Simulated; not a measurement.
Consider the redistribution: `O=CB[SiH3]` + `C#CC[TeH]` → `O=CB[TeH]` + `C#CC[SiH3]`.

Isolated molecules relaxed with PBE0-D4/def2-TZVP; ΔE leaves out vibrations. CCSD(T)/CBS adds triple-zeta CCSD(T) − MP2 to the extrapolated MP2 energy (def2 sets, frozen cores). Functionals use def2-TZVPP. Elements past krypton have def2 core potentials. For Te outer-core shells are correlated without core-valence functions, which leaves a few kJ/mol of doubt a bond. One conformer a species, not always the lowest.

```tsv
level	ΔE (kcal/mol)
r2SCAN0	-31.7
CAM-B3LYP	-30.5
RPA@PBE/def2-TZVPP	-29.7
MP2/def2-TZVPP	-32.4
```

Q: What does CCSD(T)/CBS give? (Estimate.)

A: The calculation gave: -30.9 kcal/mol. The listed levels differ from it by -0.8, 0.4, 1.2, -1.5 kcal/mol.

Largest T1 diagnostic among the species: 0.021, so the coupled-cluster value is less sure than usual.

At CCSD(T), def2-SVP lies −1.1 kcal/mol from the extrapolated value and def2-TZVPP −0.0 kcal/mol. From BLYP to BHLYP (50 % exact exchange), in def2-TZVPP and without D4, ΔE moves by −4.6 kcal/mol.

CCSD(T)/CBS has its own doubt, a few kJ/mol and more with outer-core shells, so smaller differences from it don't rank the levels.

Wall times of runs on species here (7 to 10 atoms): PBE0-D4/def2-TZVPP single point (4 runs), 2.4 to 5.5 s each; PBE0-D4/def2-TZVP vibrational analysis (4 runs), 1.9 to 3 min each. They ran on 2 threads of various AMD EPYC and Arm Neoverse processors. The hosts were shared with other jobs. The program was a development build.
